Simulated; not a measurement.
Bh III, 105 electrons, occupied as [Rn] 5f14 6d4 7s1. Calculated with a radial shooting solver on a logarithmic mesh with Libxc functionals: scalar-relativistic Kohn-Sham, PBE, spin-polarised, spherical densities, point nucleus; open shells are filled with parallel spins first (spin-orbit coupling, left out, can overturn this in heavy ions).

Normalised radial functions P(r) = r R(r), r in bohr:

r,6p up,5f down,6d up
0.002203,0.0151,0.0000,0.0001
0.00301,0.0240,0.0000,0.0003
0.004112,0.0376,0.0000,0.0007
0.005618,0.0579,0.0001,0.0016
0.007614,0.0859,0.0002,0.0035
0.0104,0.1232,0.0005,0.0076
0.01421,0.1655,0.0014,0.0158
0.01926,0.1995,0.0040,0.0311
0.02631,0.2026,0.0113,0.0585
0.03594,0.1397,0.0300,0.1004
0.04871,-0.0039,0.0725,0.1493
0.06655,-0.1922,0.1624,0.1819
0.09092,-0.2794,0.3190,0.1478
0.1242,-0.1066,0.5245,0.0090
0.1683,0.2420,0.6692,-0.1762
0.23,0.3707,0.5682,-0.2412
0.3142,-0.0360,0.0806,-0.0343
0.4258,-0.5195,-0.6189,0.2835
0.5817,-0.3346,-1.1422,0.3424
0.7947,0.4608,-1.1633,-0.0221
1.077,1.0021,-0.8231,-0.5070
1.471,0.9074,-0.4180,-0.7864
2.01,0.4785,-0.1518,-0.7369
2.746,0.1485,-0.0376,-0.4766
3.722,0.0257,-0.0058,-0.2123
5.085,0.0019,-0.0004,-0.0577
6.946,0.0000,0.0000,-0.0080

6p up: eigenvalue -63.013 eV, 4 radial nodes at r = 0.0484, 0.137, 0.308, 0.671 bohr, <r> = 1.33 bohr, 90 % of the charge inside 1.91 bohr. 5f down: eigenvalue -54.405 eV, 1 radial node at r = 0.326 bohr, <r> = 0.826 bohr, 90 % of the charge inside 1.27 bohr. 6d up: eigenvalue -22.758 eV, 3 radial nodes at r = 0.126, 0.325, 0.784 bohr, <r> = 1.96 bohr, 90 % of the charge inside 2.93 bohr.

The run behind this took 0.47 s of wall time on one thread of Intel Xeon Platinum 8488C. The host was shared with other jobs.
